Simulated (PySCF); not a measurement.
# [RuCp(CO)2(AsH3)]+: computed shieldings and shifts

[RuCp(CO)2(AsH3)]+, [C7H8AsO2Ru]+, point group C1.

Bonds: Ru1-C2, Ru1-C3, Ru1-C4, Ru1-C5, Ru1-C6, Ru1-C12, Ru1-C14, Ru1-As16, C2-C3, C2-C6, C3-C4, C4-C5, C5-C6, C12-O13, C14-O15. C2 carries H7; C3 carries H8; C4 carries H9; C5 carries H10; C6 carries H11; As16 carries H17, H18, H19.

Total charge +1.

GIAO calculations in PySCF 2.14 on the PBE0-D3(BJ)/def2-SVP structure: isolated species, scalar relativity only through the core potential, equivalent atoms averaged; basis pcSseg-1 (def2-TZVP on Ru).

(1) Give the isotropic shieldings (ppm) with PBE0, wB97X-D.

(2) And the chemical shifts, against references computed in the same way?

(3) Which part of the shielding of As16 depends on the functional?

Results:

(1) 
| atoms | environment | PBE0 | wB97X-D |
| --- | --- | --- | --- |
| As16 | arsenic bonded to Ru, 3 H | 1577 | 1571 |
| O13/O15 | oxygen bonded to C | -100.2 | -103.9 |
| C12/C14 | carbon bonded to O, Ru | -32.2 | -34.8 |
| C2/C3/C4/C5/C6 | carbon bonded to 2 C, Ru, H | 91.8 | 92.2 |
| H7/H8/H9/H10/H11 | hydrogen on a carbon bonded to 2 C, Ru | 25.79 | 25.96 |
| H17/H18/H19 | hydrogen on an arsenic bonded to Ru | 26.56 | 26.81 |
| HOMO–LUMO gap (eV) | – | 6.05 | 9.56 |

(2) 
```csv
atoms,"nucleus, reference",PBE0,wB97X-D
As16,"⁷⁵As, AsH3",333,325
O13/O15,"¹⁷O, H2O",434.8,437.1
C12/C14,"¹³C, TMS",216.6,219.3
C2/C3/C4/C5/C6,"¹³C, TMS",92.6,92.3
H7/H8/H9/H10/H11,"¹H, TMS",5.47,5.42
H17/H18/H19,"¹H, TMS",4.71,4.57
```

(3) Diamagnetic: PBE0 2875, wB97X-D 2875 ppm; paramagnetic: PBE0 -1298, wB97X-D -1304 ppm. The diamagnetic part, set mainly by inner electrons, hardly moves; the paramagnetic part goes with low-lying magnetically allowed excitations and carries the spread.

Ru is described by an effective core potential, so it has no shielding of its own here; spin–orbit effects on the atoms bonded to it, which can be large, are absent, and the values of these neighbours are rough. Relativistic effects, spin–orbit coupling among them, are left out; they matter for As and for the light atoms bonded to it. The averaged C atoms aren't alike in the static structure (σ from 81 to 101 ppm); the average presumes fast exchange among these sites. Unscaled 17O shifts of doubly bonded oxygen tend to come out too high, by tens of ppm or more. Experimental scales use liquid or dissolved standards, which lie at an offset from isolated H2O (liquid H2O: subtract about 36 ppm).

Wall-clock times with 19 atoms in the input: PBE0/pcSseg-1 Ru:def2-TZVP NMR shielding, 5.4 min; wB97X-D/pcSseg-1 Ru:def2-TZVP NMR shielding, 5.4 min. They ran on one thread of Intel Xeon at 2.5 GHz. The times give a sense of scale, and aren't a controlled comparison. The hosts were shared with other jobs, which can slow a run.
